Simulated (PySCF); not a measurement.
Structure problem from calculated spectra and properties.

Formula: C5H10OSi.

| Item | Value |
| --- | --- |
| Valence photoelectron | vertical ionisation energy: 9.52 eV [ΔSCF wB97X-D/def2-SVPD] |
| Triplet | lowest triplet excitation (Tamm–Dancoff): 4.48 eV [TDA wB97X-D/def2-SVPD] |
| Dipole | 1.64 D [wB97X-D/def2-SVPD] |
| UV, strongest line | among the 10 lowest singlet transitions: S2 at 7.27 eV (171 nm, f = 0.585) [TDDFT wB97X-D/def2-SVPD] |
| Polarisability | 88.1 au [wB97X-D/def2-SVPD] |
| 13C NMR | chemical shifts (computed TMS as zero) by class: 153.0 (1 C), 126.1 (1 C), 75.3 (1 C), 49.2 (1 C), 18.5 (1 C) ppm [GIAO CAM-B3LYP/pcSseg-1] |
| Rotational structure | rotational constants A, B, C: 5.282, 1.322, 1.141 GHz [PBE0-D3(BJ)/def2-SVP] |
| NMR, other nuclei | isotropic shieldings of nuclei other than C and H, by class: 302 (1 O), 338 (1 Si) ppm [GIAO CAM-B3LYP/pcSseg-1] |
| 1H NMR | chemical shifts (computed TMS as zero) by class: 5.68 (1 H), 5.43 (1 H), 5.24 (1 H), 4.93 (1 H), 4.87 (1 H), 3.96 (1 H), 3.27 (1 H), 2.26 (1 H), 0.91 (1 H), 0.77 (1 H) ppm [GIAO CAM-B3LYP/pcSseg-1] |
| UV, first state | lowest singlet excitation: 7.15 eV (173 nm, f = 0.006) [TDDFT wB97X-D/def2-SVPD] |

Electronic properties: PySCF, gas phase, density fitting. Levels stand in brackets. The structure is a single PBE0-D3(BJ)/def2-SVP conformer in the gas phase; no vibrational or solvent corrections. Each NMR value is the plain mean over a class of atoms that symmetry, rotation or inversion makes alike.

Task: What is the compound? Reason from the data.

Result: Numbering: `[CH2:1]=[CH:2][C@@H:3]1[CH2:4][O:5][SiH2:6][CH2:7]1`. Its formula, C5H10OSi, gives 2 degrees of unsaturation: 1 ring and 1 π bond in the structure found. 5 carbons fall into 5 classes; from least to most shielded: alkene CH carbon [C2] (153.0 ppm), terminal =CH2 carbon [C1] (126.1 ppm), ring sp3 carbon bound to oxygen [C4] (75.3 ppm), allylic carbon [C3] (49.2 ppm), ring sp3 carbon bound to silicon [C7] (18.5 ppm). Hydrogen classes from least to most shielded: 1 H on an alkene CH carbon, C2 (5.68 ppm), 1 H on a terminal =CH2 carbon, C1 (5.43 ppm), 1 H on a terminal =CH2 carbon, C1 (5.24 ppm), 1 H on an oxygen-bound silicon, Si6 (4.93 ppm), 1 H on an oxygen-bound silicon, Si6 (4.87 ppm), 1 H on an sp3 carbon bound to oxygen, C4 (3.96 ppm), 1 H on an sp3 carbon bound to oxygen, C4 (3.27 ppm), 1 H on an allylic carbon, C3 (2.26 ppm), 1 H on an sp3 carbon bound to silicon, C7 (0.91 ppm), 1 H on an sp3 carbon bound to silicon, C7 (0.77 ppm). The other shieldings belong to: 302 ppm, silyl ether oxygen [O5]; 338 ppm, oxygen-bound silicon [Si6]. The first electron is taken from the HOMO, whose largest Löwdin shares are 0.33 on the terminal =CH2 carbon, 0.28 on the alkene CH carbon, 0.07 on the sp3 carbon bound to silicon and 0.07 on the silyl ether oxygen. The optimised geometry has point group C1 and is an asymmetric top. Structure: `C=C[C@@H]1CO[SiH2]C1`. Computed isomers that give other values at the same levels: `[SiH3]OC[C@]12C[C@H]1C2` (13C chemical shifts (computed TMS as zero) by class: 71.1 (1 C), 34.3 (2 C), 11.8 (1 C), 2.1 (1 C) ppm); `CC#C[Si@@H](O)CC` (13C chemical shifts (computed TMS as zero) by class: 112.7 (1 C), 86.9 (1 C), 10.0 (1 C), 6.9 (1 C), 4.3 (1 C) ppm); `C=C/C=C(\C)O[SiH3]` (13C chemical shifts (computed TMS as zero) by class: 167.2 (1 C), 143.8 (1 C), 119.9 (1 C), 113.1 (1 C), 18.5 (1 C) ppm). The assignments are read from this structure; whether some other isomer fits the data as well wasn't checked. The mirror image fits equally.

Wall time of the runs with 17 atoms in the input: CAM-B3LYP/pcSseg-1 NMR shielding (4 runs), 27 to 52 s each; PBE0-D3(BJ)/def2-SVP geometry optimisation, 84 s; TDDFT wB97X-D/def2-SVPD, 3.6 min. They ran on one thread of Arm Neoverse N1 or Arm Neoverse V2. Each time covers all that its run computed. The hosts were shared with other jobs, which can slow a run.
